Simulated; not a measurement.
Fractional charge and spin in the 6p shell of radium: the spin-up occupation runs from 2 to 3 and the spin-down occupation from 1 to 2; the fullest corner is Ra3+, [Hg] 6p(up 3, down 2). All-electron calculation, scalar-relativistic Kohn-Sham, r2SCAN, spin-polarised, spherical densities, finite nucleus; meta-GGA in the generalised Kohn-Sham scheme; Fermi nuclear charge, rms radius of each element as measured or else 0.836 A^(1/3) + 0.57 fm. Program: a radial shooting solver on a logarithmic mesh with Libxc functionals. Energy (eV) minus the two flat planes that join the four corners (they meet along the diagonal where the two added fractions sum to one electron); zero is where a piecewise linear energy would lie.

down \ up,2,2.25,2.5,2.75,3
1,0.000,-1.015,-1.351,-1.012,0.000
1.25,-0.977,-1.244,-0.841,0.231,-0.932
1.5,-1.304,-0.830,0.306,-0.797,-1.243
1.75,-0.978,0.228,-0.810,-1.196,-0.932
2,0.000,-0.969,-1.290,-0.966,0.000

Corners above the fullest one (they belong to Ra4+ and the next ion): (up 3, down 1) 43.821 eV, (up 2, down 2) 45.035 eV, (up 2, down 1) 100.46 eV. With half an added electron in each spin the energy lies 0.306 eV from the planes, and with half an added electron in spin up alone -1.351 eV. The planes are only a guide here: the flat-plane condition holds for ground states with one frontier orbital, while this shell is degenerate and averaged over m.

Timing: 25 timed runs behind this took 0.19 to 0.21 s of wall time each (median 0.2 s), on one thread (processor not recorded).
